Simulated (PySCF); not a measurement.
C$_{2}$H$_{6}$N (SMILES C[N-]C), charge -1, singlet, at a GFN2-xTB geometry; B3LYP/6-31+G*, IEF-PCM(water) (PySCF).

This input is right and runs as meant.

The PySCF input:
```python
from pyscf import gto, scf, dft, solvent

mol = gto.M(
    atom='''
C    -0.004507   -0.160121    1.144233
N     0.053592    0.635779   -0.000020
C    -0.022366   -0.158688   -1.144223
H     0.829777   -0.943692    1.239897
H     0.055292    0.465160    2.046813
H    -0.956585   -0.793113    1.253932
H     0.810315   -0.942130   -1.253877
H     0.023344    0.467724   -2.046843
H    -0.976047   -0.791551   -1.239842
''',
    basis='6-31+g*',
    charge=-1,
    spin=0,
    verbose=4,
)

mf = dft.RKS(mol)
mf.xc = 'b3lyp'
mf = mf.PCM()
mf.with_solvent.method = 'IEF-PCM'
mf.with_solvent.eps = 78.3553
mf.kernel()
```

It converges to -134.62933 Eh.

Edit:
```diff
 mf.with_solvent.method = 'IEF-PCM'
-mf.with_solvent.eps = 78.3553
+mf.with_solvent.eps = 'water'
 mf.kernel()
```

Task: Predict the outcome of the edited job.

Result: Eps was given the solvent's name. The program stops before any SCF cycle: `TypeError: unsupported operand type(s) for -: 'str' and 'float'`.

Edit:
```diff
 mf = mf.PCM()
-mf.with_solvent.method = 'IEF-PCM'
+mf.with_solvent.method = 'IEFPCM-SMD'
 mf.with_solvent.eps = 78.3553
```

Task: Predict the outcome of the edited job.

Result: The model's name is misspelt. The program stops before any SCF cycle: `RuntimeError: Unknown implicit solvent model: IEFPCM-SMD`.
